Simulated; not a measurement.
Reactions of `CCCCCCC=O`.

Gas-phase electronic energies from the program, PBE0-D4/def2-TZVP geometries. CCSD(T)/CBS is the MP2 limit (def2-TZVPP, def2-QZVPP) plus CCSD(T) − MP2 in def2-TZVPP, frozen cores. This one scheme is used for every species. Functionals use def2-TZVPP. B3LYP here is the variant with VWN-RPA as its local correlation; programs differ in this. Triplets are unrestricted, without spin–orbit coupling. Elements past krypton have def2 core potentials. For Sn outer-core shells are correlated without core-valence functions, which leaves a few kJ/mol of doubt a bond. Each species was taken in one conformer, which may not be the lowest.

```tsv
reaction	PBE-D4 (kcal/mol)	B3LYP-D4 (kcal/mol)	ωB97M-V (kcal/mol)	CCSD(T)/CBS(def2) (kcal/mol)
`CCCCCCC=O` + H₂ → `CCCCC=O` + `CC`	-14.6	-15.6	-14.7	-13.9
`CCCCCCC=O` + `C[NH][SnH]([F])[Cl]` → `CC[N](C)[SnH]([F])[Cl]` + `CCCCC=O`	2.8	3.0	3.8	3.5
`CCCCCCC=O` + `CCCCCS` → `CCCCCSCCCCC` + `CC=O`	-1.1	-0.5	-0.1	0.2
`CCCCCCC=O` + `C#C` → `C#CC` + `CCCCCC=O`	-7.9	-7.2	-6.1	-5.3
`CCCCCCC=O` + `CCCCO` → `CCCCCCCCCCO` + `C=O`	10.9	10.5	9.8	9.2
`CCCCCCC=O` + CH₄ → `CCCCCC=O` + `CC`	1.6	1.7	1.9	2.0
`CCCCCCC=O` + `C[SiH](N)N` → `CN[SiH](C)N` + `CCCCCC=O`	8.1	7.9	9.0	9.6
`CCCCCCC=O` + H₂ → `CCCCC` + `CC=O`	-14.4	-15.3	-14.4	-13.8
`CCCCCCC=O` + H₂ → `CCCCCC=O` + CH₄	-16.4	-17.4	-16.7	-16.3
`CCCCCCC=O` → `CCCCCC=O` + `[CH2]` (triplet)	104.9	101.7	104.4	104.0
```

Largest T1 diagnostic: 0.015, for `C=O`.

Wall-clock times of runs on species here (2 to 33 atoms): PBE0-D4/def2-TZVPP single point (20 runs), 0.05 to 12 s each on 2 to 11 threads, plus one NVIDIA H100 GPU for 8 of the runs; CCSD(T)/def2-TZVPP single point (20 runs), 0.1 s to 16 min each on 2 to 11 threads, plus one NVIDIA H100 GPU for 8 of the runs. They ran on various AMD EPYC and Arm Neoverse processors (where recorded). Some hosts and some GPUs were shared, so the times are rough. The program was a development build.
